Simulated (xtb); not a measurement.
xtb input (GFN2-xTB):

```bash
xtb mol.xyz --gfn 2 --sp --chrg -1 --uhf 3
```
mol.xyz:
```
1

Fe     0.00000000     0.00000000     0.00000000
```

From its output:

```
[ERROR] Program stopped due to fatal error
-3- Single point calculation terminated
-2- xtb_calculator_singlepoint: Electronic structure method terminated
-1- scf: Self consistent charge iterator did not converge
########################################################################
```

Convergence was not reached.
